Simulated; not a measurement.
Input (CCSD(T)/def2-SVPD):

Input:
```yaml
crystal:
  periodic: [false, false, false]
  atoms:
    - {symbol: Te, position_ang: [-0.00000000, -0.00000000, -1.28732366]}
    - {symbol: Te, position_ang: [0.00000000, 0.00000000, 1.28732366]}
basis:
  gaussian:
    orbitals: def2-SVPD
magnetization: {spin_polarized: true, initial_magnetization: 2}
correlation: {method: ccsd_t, electrons: outside_noble_gas}
output: {forces: true}
```

Output:

```
Functional definition: HF
integrals: 0.09 GiB planned
888 factors; integrals over basis functions are off by at most 1.6e-4 eV
mean field: 0.33 GiB planned
mean field evaluation 1: about -14531.0699 eV, gradient 4.8e0 eV
mean field evaluation 2: about -14531.1968 eV, gradient 5.1e0 eV
mean field evaluation 4: about -14531.5502 eV, gradient 8.7e-1 eV
mean field evaluation 8: about -14531.5695 eV, gradient 6.3e-3 eV
mean field evaluation 16: about -14531.5695 eV, gradient 2.9e-4 eV
mean field evaluation 32: about -14531.5929 eV, gradient 1.4e-6 eV
mean field evaluation 64: about -14530.3385 eV, gradient 4.5e0 eV
mean field evaluation 96: about -14530.4585 eV, gradient 2.5e-3 eV
mean field evaluation 128: about -14528.0867 eV, gradient 7.5e0 eV
mean field evaluation 160: about -14530.4377 eV, gradient 8.9e-1 eV
mean field evaluation 192: about -14528.9212 eV, gradient 1.3e-3 eV
mean field evaluation 224: about -14528.5876 eV, gradient 5.4e-2 eV
mean field evaluation 256: about -14524.5586 eV, gradient 1.0e0 eV
mean field evaluation 288: about -14527.1286 eV, gradient 6.8e0 eV
mean field -14531.59294381 eV, -534.0261908174 hartree, gradient 1.7e-6 eV, S^2 2.037133; 8 other end points of the search recorded, 0 dependent functions left out
determinant -14531.59294381 eV, -534.0261908174 hartree, with singles and doubles -14537.00488739 eV, -534.2250760757 hartree
determinant -14531.56946526 eV, -534.0253279968 hartree, with singles and doubles -14537.01878610 eV, -534.2255868438 hartree
determinant -14530.45845165 eV, -533.9844989997 hartree, with singles and doubles -14535.23247525 eV, -534.1599411310 hartree
determinant -14528.92119556 eV, -533.9280058804 hartree, with singles and doubles -14534.70574978 eV, -534.1405843271 hartree
determinant -14528.58769903 eV, -533.9157501090 hartree, with singles and doubles -14533.75571296 eV, -534.1056711178 hartree
determinant -14531.59294381 eV, -534.0261908174 hartree, with singles and doubles -14537.02598107 eV, -534.2258512540 hartree
determinant -14531.56946526 eV, -534.0253279968 hartree, with singles and doubles -14537.03551858 eV, -534.2262017512 hartree
18 core orbitals not correlated
reference -14531.56946526 eV, -534.0253279968 hartree; 7, 5 occupied and 45, 47 virtual orbitals, 888 factors
densities: 0.29 GiB planned
second order -4.98962415 eV of doubles, -0.00000000 eV of singles
coupled cluster: 0.22 GiB planned
cycle   1  -5.46605275 eV  change    5.7e-7 eV  update   3.0e-6
cycle   2  -5.46605195 eV  change    8.0e-7 eV  update   1.7e-6
cycle   3  -5.46605214 eV  change   -1.9e-7 eV  update   8.5e-7
perturbative correction -0.25574098 eV, -0.0093983075 hartree
the calculation of the forces begins
Total energy: -14537.29125837 eV, -534.2356000153 hartree
Atom 0 at    -0.000000    -0.000000    -1.287324 Å, force     0.000000     0.000000    -0.633700 eV/Å
Atom 1 at     0.000000     0.000000     1.287324 Å, force    -0.000000     0.000000     0.633700 eV/Å
Dipole moment:    -0.000000     0.000000     0.000000 e Å
```
